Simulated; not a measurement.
The numbers below are computed, except where a source is named.
Ba4+, configuration [Kr] 4d9 5s2 5p4 5d1 (not the ground configuration). Code: a radial shooting solver on a logarithmic mesh with Libxc functionals. Model: scalar-relativistic Kohn-Sham, r2SCAN, spin-polarised, spherical densities, finite nucleus; open shells are filled with parallel spins first (spin-orbit coupling, left out, can overturn this in heavy ions); meta-GGA in the generalised Kohn-Sham scheme; Fermi nuclear charge, rms radius 4.8378 fm.

Local quantities along the radius. ELF = 1/(1 + alpha^2) is the electron localisation function; alpha = (tau - tau_W)/tau_unif compares the Pauli kinetic energy density with that of the uniform gas (summed over spins); s = |grad rho|/(2 (3 pi^2)^(1/3) rho^(4/3)) is the reduced gradient; -r V(r) is the screened charge that the Kohn-Sham potential of spin up presents (atomic units); 4 pi r^2 rho is in e/bohr. tau is taken from the large components.

| r (bohr) | ELF | alpha | s | -r V(r) | 4 pi r^2 rho |
|---|---|---|---|---|---|
| 0.002409 | 0.999 | 0.02687 | 0.5745 | 55.34 | 10.26 |
| 0.003213 | 0.999 | 0.03014 | 0.5430 | 55.11 | 15.86 |
| 0.004285 | 0.999 | 0.03561 | 0.5276 | 54.80 | 23.78 |
| 0.00567 | 0.998 | 0.04457 | 0.5271 | 54.40 | 33.95 |
| 0.007562 | 0.996 | 0.06083 | 0.5420 | 53.86 | 46.47 |
| 0.01001 | 0.992 | 0.09081 | 0.5728 | 53.18 | 59.07 |
| 0.01334 | 0.977 | 0.1551 | 0.6227 | 52.29 | 69.37 |
| 0.01766 | 0.918 | 0.2979 | 0.6840 | 51.21 | 73.39 |
| 0.02355 | 0.709 | 0.6410 | 0.7264 | 49.75 | 70.24 |
| 0.03116 | 0.402 | 1.220 | 0.6509 | 47.93 | 64.83 |
| 0.04156 | 0.335 | 1.409 | 0.4127 | 45.86 | 66.90 |
| 0.05543 | 0.556 | 0.8934 | 0.2808 | 43.39 | 81.44 |
| 0.07334 | 0.741 | 0.5912 | 0.3486 | 40.52 | 95.07 |
| 0.09782 | 0.667 | 0.7058 | 0.4832 | 37.09 | 89.20 |
| 0.1294 | 0.369 | 1.306 | 0.4648 | 33.31 | 71.96 |
| 0.1726 | 0.427 | 1.159 | 0.2282 | 29.32 | 72.70 |
| 0.2284 | 0.724 | 0.6172 | 0.2961 | 25.41 | 81.89 |
| 0.3046 | 0.689 | 0.6714 | 0.5706 | 21.31 | 60.72 |
| 0.4031 | 0.221 | 1.877 | 0.6138 | 17.41 | 31.53 |
| 0.5376 | 0.500 | 1.001 | 0.1825 | 14.21 | 30.24 |
| 0.717 | 0.760 | 0.5613 | 0.4320 | 11.15 | 29.77 |
| 0.9487 | 0.462 | 1.079 | 0.7428 | 8.593 | 16.06 |
| 1.265 | 0.284 | 1.586 | 0.5926 | 7.044 | 8.072 |
| 1.674 | 0.690 | 0.6701 | 0.6264 | 6.032 | 5.811 |
| 2.233 | 0.635 | 0.7588 | 1.230 | 5.335 | 2.681 |
| 2.955 | 0.178 | 2.150 | 2.645 | 4.548 | 0.6137 |
| 3.941 | 0.010 | 9.770 | 6.731 | 4.320 | 0.06301 |
| 5.214 | 0.000 | 60.82 | 21.96 | 4.125 | 0.003025 |

On this mesh the ELF has minima near r = 0.036, 0.15, 0.40, 1.1 bohr, which separate the shells, and maxima near 0.0010 (1.00), 0.085 (0.74), 0.26 (0.76), 0.72 (0.76), 1.9 (0.73).

Time and hardware: the run behind this took 0.27 s (wall time) on one thread (processor not recorded).
